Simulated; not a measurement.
Reactions of C8H18, SMILES `CCCC(C)CCC`.

Computed with an electronic-structure code on PBE0-D4/def2-TZVP structures; ΔE is electronic, products minus reactants. CCSD(T)/CBS is the MP2 limit (def2-TZVPP, def2-QZVPP) plus CCSD(T) − MP2 in def2-TZVPP, frozen cores. Double bonds are as drawn, so ΔE can hold a change between cis and trans. Functionals use def2-TZVPP. B3LYP here is the variant with VWN-RPA as its local correlation; programs differ in this. def2 core potentials past Kr. For Mo outer-core shells are correlated without core-valence functions, which leaves a few kJ/mol of doubt a bond. Each species was taken in one conformer, which may not be the lowest.

```json
{"reaction": "`CCCC(C)CCC` + `CNC` → `CCN(C)C` + `CCCC(C)C`", "PBE0-D4 (eV)": "0.11", "B3LYP-D4 (eV)": "0.08", "CCSD(T)/CBS(def2) (eV)": "0.11"}
{"reaction": "`CCCC(C)CCC` + `CNCF` → `CNC(C)F` + `CCCC(C)CC`", "PBE0-D4 (eV)": "-0.21", "B3LYP-D4 (eV)": "-0.21", "CCSD(T)/CBS(def2) (eV)": "-0.22"}
{"reaction": "`CCCC(C)CCC` + `O/C=C\\Cl` → `CO/C=C/Cl` + `CCCCCCC`", "PBE0-D4 (eV)": "0.68", "B3LYP-D4 (eV)": "0.60", "CCSD(T)/CBS(def2) (eV)": "0.72"}
{"reaction": "`CCCC(C)CCC` + `[OH][Mo]([OH])([F])([F])([F])[Cl]` → `C[O][Mo]([OH])([F])([F])([F])[Cl]` + `CCCC(C)CC`", "PBE0-D4 (eV)": "0.07", "B3LYP-D4 (eV)": "0.01", "CCSD(T)/CBS(def2) (eV)": "0.03"}
```

Largest T1 diagnostic: 0.025, for `[OH][Mo]([OH])([F])([F])([F])[Cl]`, so its coupled-cluster energy is less sure.

Wall times of runs on species here: PBE0-D4/def2-TZVP vibrational analysis (5 runs), 67 s to 3.3 min each. They ran on 2 threads of various AMD EPYC and Arm Neoverse processors (where recorded), plus one NVIDIA H100 GPU for 2 of the runs. Some shared hosts and GPUs; development build.
